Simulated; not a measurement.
Reactions of C₂H₇NSi (`CC(=N)[SiH3]`).

Program: an electronic-structure code. Geometries: PBE0-D4/def2-TZVP. ΔE: electronic, gas phase. CCSD(T)/CBS is the MP2 limit (def2-TZVPP, def2-QZVPP) plus CCSD(T) − MP2 in def2-TZVPP, frozen cores. This one scheme is used for every species. Double bonds are as drawn, so ΔE can hold a change between cis and trans. DFT in def2-TZVPP. For Ge outer-core shells are correlated without core-valence functions, which leaves a few kJ/mol of doubt a bond. Scalar relativity is left out up to krypton. Each species was taken in one conformer, which may not be the lowest.

| reaction | ωB97X-V (kJ/mol) |
| --- | --- |
| `CC(=N)[SiH3]` + `C#CN` → `NC#C[SiH3]` + `CC=N` | -57 |
| `CC(=N)[SiH3]` → `C=NC[SiH3]` | 34 |
| `CC(=N)[SiH3]` + `C=[N][AlH2]` → `C=[N][AlH][SiH3]` + `CC=N` | -22 |
| `CC(=N)[SiH3]` + `C#C/C=C/F` → `C#C/C=C\[SiH3]` + `CC(=N)F` | -62 |
| `CC(=N)[SiH3]` + `N=C(O)[SiH3]` → `N=C([SiH3])O[SiH3]` + `CC=N` | -94 |
| `CC(=N)[SiH3]` + `CS[Si]O` → `CS[Si]O[SiH3]` + `CC=N` | -103 |
| `CC(=N)[SiH3]` + NH₃ → `N[SiH3]` + `CC=N` | -55 |
| `CC(=N)[SiH3]` + `[OH][GeH3]` → `C[C](=N)[GeH2][OH]` + SiH₄ | -5 |
| `CC(=N)[SiH3]` → `CC1N[SiH2]1` | 18 |
| `CC(=N)[SiH3]` + `[SiH3][SiH2]BCl` → `[SiH3]B[SiH2][SiH3]` + `CC(=N)Cl` | 114 |

Give the CCSD(T)/CBS values in the same order. (Estimate.)

Computed: -56, 35, -22, -61, -95, -104, -53, -8, 21, 118 kJ/mol.

Largest T1 diagnostic: 0.015, for `C=[N][AlH][SiH3]`.

Wall times of runs on species here (4 to 13 atoms): PBE0-D4/def2-TZVPP single point (23 runs), 0.4 to 6.5 s each; PBE0-D4/def2-TZVP vibrational analysis (18 runs), 7.5 s to 3.3 min each. They ran on 2 to 4 threads of various AMD EPYC, Arm Neoverse and Intel Xeon processors (where recorded). Some hosts were shared with other jobs. The program was a development build.
